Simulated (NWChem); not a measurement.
GaNH4F2; SMILES of its parts N.[F][GaH][F]

```xyz
8

Ga    -0.2483    -0.0006     0.3541
H     -0.4164    -0.0011     1.9093
F     -0.6088     1.4676    -0.5836
F     -0.6028    -1.4701    -0.5838
N      1.8068     0.0041    -0.1960
H      2.5024     0.0050     0.5483
H      1.9315     0.8340    -0.7766
H      1.9349    -0.8245    -0.7778
```
Atoms are numbered in this order, from 1.

Program: NWChem. Geometry: optimised at B3LYP/6-31G* (spherical d).

Task: Taking B3LYP/pcseg-2 as the yardstick, which of these has the fewest basis functions while keeping “highest occupied level (eV)” within 0.05 eV of it: B3LYP/pcseg-1; B3LYP/def2-SVP; B3LYP/aug-pcseg-1?

Result: none of them.
```json
[
 {"level": "B3LYP/pcseg-1", "basis functions": "89", "highest occupied level (eV)": "-8.72", "relative time (rough)": "1"},
 {"level": "B3LYP/def2-SVP", "basis functions": "94", "highest occupied level (eV)": "-8.46", "relative time (rough)": "1"},
 {"level": "B3LYP/aug-pcseg-1", "basis functions": "141", "highest occupied level (eV)": "-8.86", "relative time (rough)": "3"},
 {"level": "B3LYP/pcseg-2", "basis functions": "189", "highest occupied level (eV)": "-8.79", "relative time (rough)": "4"}
]
```

The yardstick is one finite set, not the basis-set limit.
